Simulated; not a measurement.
Reactions of `C[SiH2]C(O)O`.

Program: an electronic-structure code. Geometries: PBE0-D4/def2-TZVP. ΔE: electronic, gas phase. CCSD(T)/CBS adds triple-zeta CCSD(T) − MP2 to the extrapolated MP2 energy (def2 sets, frozen cores). This one scheme is used for every species. def2 core potentials past Kr. For I outer-core shells are correlated without core-valence functions, which leaves a few kJ/mol of doubt a bond. Each species was taken in one conformer, which may not be the lowest.

Order these by ΔE at CCSD(T)/CBS, lowest first. (Estimate.)
A. `C[SiH2]C(O)O` + H₂O → `C[SiH2]O` + `OCO`
B. `C[SiH2]C(O)O` + `BO[SiH3]` → `BO[SiH2]C` + `OC(O)[SiH3]`
C. `C[SiH2]C(O)O` + H₂ → `C[SiH3]` + `OCO`
D. `C[SiH2]C(O)O` + `BS` → `BS[SiH2]C` + `OCO`
E. `C[SiH2]C(O)O` + `SS` → `C[SiH2]SS` + `OCO`
F. `C[SiH2]C(O)O` + `BNC=C` → `BN(C)C=C` + `OC(O)[SiH3]`
G. `C[SiH2]C(O)O` + HI → `OC(O)I` + `C[SiH3]`
H. `C[SiH2]C(O)O` + `[CH3][AlH][OH]` → `[CH3][AlH][O][SiH2]C` + `OCO`

H (-141.2 kJ/mol), A (-115.1 kJ/mol), E (-92.0 kJ/mol), D (-81.9 kJ/mol), C (-46.0 kJ/mol), B (-5.9 kJ/mol), G (+15.7 kJ/mol), F (+64.8 kJ/mol).

Largest T1 diagnostic: 0.015, for `BS`.

Wall times of runs on species here (2 to 14 atoms): PBE0-D4/def2-TZVP relaxation (19 runs), 0.15 to 41 s each; PBE0-D4/def2-TZVP vibrational analysis (16 runs), 0.15 s to 3.6 min each. They ran on 2 to 4 threads of various AMD EPYC, Arm Neoverse and Intel Xeon processors (where recorded). Some hosts were shared, so the times are rough. The program was a development build.
